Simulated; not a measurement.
Question: Coulomb parameter of the 6d shell of the seaborgium ion Sg3+ in the model configuration [Rn] 5f14 6d2 7p1, as a second difference U = [E(n + 0.5) + E(n - 0.5) - 2 E(n)] / (0.5)^2 with all orbitals relaxed. "Bare": the charge of the atom changes with n. "Screened": the 7p shell takes up the change at fixed total charge, which measures U(6d,6d) + U(7p,7p) - 2 U(6d,7p). Method: Dirac Kohn-Sham, LDA (Slater exchange, Perdew-Wang correlation), spin-unpolarised, spherical densities, point nucleus; open shells are shared between the two j in proportion to 2j + 1; computed with a radial shooting solver on a logarithmic mesh with Libxc functionals. Estimate both.

Answer: U(bare) = 10.780 eV, U(screened by 7p) = 1.223 eV.

Timing: 5 timed runs behind this took 0.32 to 0.33 s of wall time each (median 0.32 s), on one thread (processor not recorded).
